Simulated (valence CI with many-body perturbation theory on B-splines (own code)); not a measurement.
# Level structure of Pa70+

Level of theory: valence CI with perturbative core correlation (CI+MBPT): three valence electrons over a frozen Dirac-Fock core [Ar], radial functions for each j: 7 s, 7 p, 8 d, 6 f, 4 g, 1 h, with the one-electron correlation potential Σ1, the two-electron term Σ2, the three-electron term Σ3, Breit, model QED; selected CI, second order for the rest, scaled by the run's own slope (own B-spline code, finite nucleus).

The last digits are not significant, and no measured levels were compared; by estimate large intervals hold to a few tenths of a per cent, small ones and those within an open d or f shell to about a per cent. The list stops below the first excitations out of the core. Only levels of the ground parity were solved; by the run's estimate the other parity begins above the list, which can be wrong where configurations are misplaced.

Levels 1 to 7 of 7, with energies above the lowest level, (3d3/2^3) J=3/2. "Leading %" is the weight of the configuration and term that name the level; weights of strongly mixed levels are sums over their largest components and can fall short, so below about 35 % the name and the second component can differ from the true leading terms, or belong to a minority configuration. In the jj column 3d3/2^4 stands for four electrons in 3d with j = 3/2. Lifetimes count E1, E2, E3, M1 and M2 decay at the calculated energies, and are blank where another channel may lead or the interval is too uncertain; long ones can be off by a factor of two.

```tsv
No.	Configuration	Term	J	E (eV)	Leading %	Second component	Lifetime	Leading jj
1	3d³	²D	3/2	0.00	43	38 % 3d³ ⁴F		3d3/2^3 (100 %)
2	3d³	⁴F	5/2	184.53	78	19 % 3d³ ²D	14.3 ns	3d3/2^2 3d5/2 (100 %)
3	3d³	⁴P	3/2	192.30	38	35 % 3d³ ⁴F	18.3 ns	3d3/2^2 3d5/2 (100 %)
4	3d³	²H	9/2	195.89	50	40 % 3d³ ²G		3d3/2^2 3d5/2 (100 %)
5	3d³	²G	7/2	197.46	51	25 % 3d³ ⁴F	31.4 μs	3d3/2^2 3d5/2 (99 %)
6	3d³	⁴P	1/2	199.34	55	45 % 3d³ ²P	49.9 ns	3d3/2^2 3d5/2 (100 %)
7	3d³	²D	5/2	231.99	52	25 % 3d³ ²F	237 ns	3d3/2^2 3d5/2 (99 %)
```

The ionisation energy to 3d² ³F2 of the next ion comes out as 8589.7 eV (NIST: 8590 ± 60 eV (theoretical)). All 7 levels together are meant to be complete up to 307.00 eV.

Timing: the calculation behind this took 17 s of wall time on one thread of Arm Neoverse V1. The host was shared, so the time is rough.
